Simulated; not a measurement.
`CBOC` + `O[SiH2][SiH2]O` → `C[SiH](O)[SiH2]O` + `BOC`  (formal exchange of groups at a C–B bond)

Calculated with an electronic-structure code (gas phase, PBE0-D4/def2-TZVP geometries, no zero-point term in ΔE). CBS: MP2 limit from def2 TZ/QZ plus the TZ coupled-cluster correction, frozen cores. Each species was taken in one conformer, which may not be the lowest.

| species | HF/def2-TZVPP energy (Eh) |
| --- | --- |
| `CBOC` | -179.47403 |
| `O[SiH2][SiH2]O` | -731.26295 |
| `C[SiH](O)[SiH2]O` | -770.32819 |
| `BOC` | -140.40641 |

Task: Work out ΔE.

Result: ΔE = (-770.32819) + (-140.40641) − (-179.47403) − (-731.26295) = 0.00238 Eh = +6.2 kJ/mol. CCSD(T)/CBS gives +2.4 kJ/mol.

Largest T1 diagnostic among the species: 0.014.

The D4 term adds −3.5 kJ/mol with B3LYP and −2.0 kJ/mol with PBE0; it sums over pairs of atoms, weighted by their polarisabilities, and B3LYP, whose exchange is more repulsive, gets the larger term. In def2-TZVPP, CCSD(T) changes the Hartree–Fock value by −3.6 kJ/mol (the triples alone add −0.8 kJ/mol) and MP2 changes it by −5.2 kJ/mol.

B3LYP here is the variant with VWN-RPA as its local correlation; programs differ in this.

Wall-clock times of runs on species here (8 to 13 atoms): PBE0-D4/def2-TZVPP single point (4 runs), 1 to 5 s each; PBE0-D4/def2-TZVP vibrational analysis (3 runs), 28 s to 3 min each. They ran on 2 to 4 threads of Arm Neoverse V1 or Arm Neoverse V2 (where recorded). Some hosts were shared, and the program was a development build.
